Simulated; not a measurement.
Members of the series B-XY, Y = methyl; each row names its spin state. Isolated molecules, 0 K electronic values unless said otherwise. One relaxed conformer stands for each flexible species; it need not be the lowest. Strings in code marks are SMILES.

Quantity: adiabatic spin-state energy, in kcal/mol. The DFT solution of `C[B-]C#N`, `C[B-][SiH3]`, `[C-]#[N+][B-]C` and `C[B-][AlH2]` is unstable or spin-contaminated; the geometry comes from it.

Level 1: r2SCAN0/aug-cc-pVTZ // B3LYP-D3(BJ)/def2-TZVPD

| species | level 1 |
|---|---|
| `C[B-]C#N`: multiplicity 3 minus multiplicity 1 | -10.8 |
| `C[B-]N`: multiplicity 3 minus multiplicity 1 | 3.22 |
| `C[B-]Cl`: multiplicity 3 minus multiplicity 1 | ___ |
| `C[B-]O`: multiplicity 3 minus multiplicity 1 | 6.79 |
| `B[B-]C`: multiplicity 3 minus multiplicity 1 | 11.7 |
| `C[B-]F`: multiplicity 3 minus multiplicity 1 | 15.2 |
| `C[B-][SiH3]`: multiplicity 3 minus multiplicity 1 | -11.9 |
| `[C-]#[N+][B-]C`: multiplicity 3 minus multiplicity 1 | ___ |
| `C=C[B-]C`: multiplicity 3 minus multiplicity 1 | -6.90 |
| `C[B-]C`: multiplicity 3 minus multiplicity 1 | 5.01 |
| `C[B-][AlH2]`: multiplicity 3 minus multiplicity 1 | -3.95 |
| `C#C[B-]C`: multiplicity 3 minus multiplicity 1 | ___ |

**Question.** Fill in the missing entries.

**Answer.** 
- `C[B-]Cl`: multiplicity 3 minus multiplicity 1, level 1: 8.89
- `[C-]#[N+][B-]C`: multiplicity 3 minus multiplicity 1, level 1: -1.95
- `C#C[B-]C`: multiplicity 3 minus multiplicity 1, level 1: -7.44
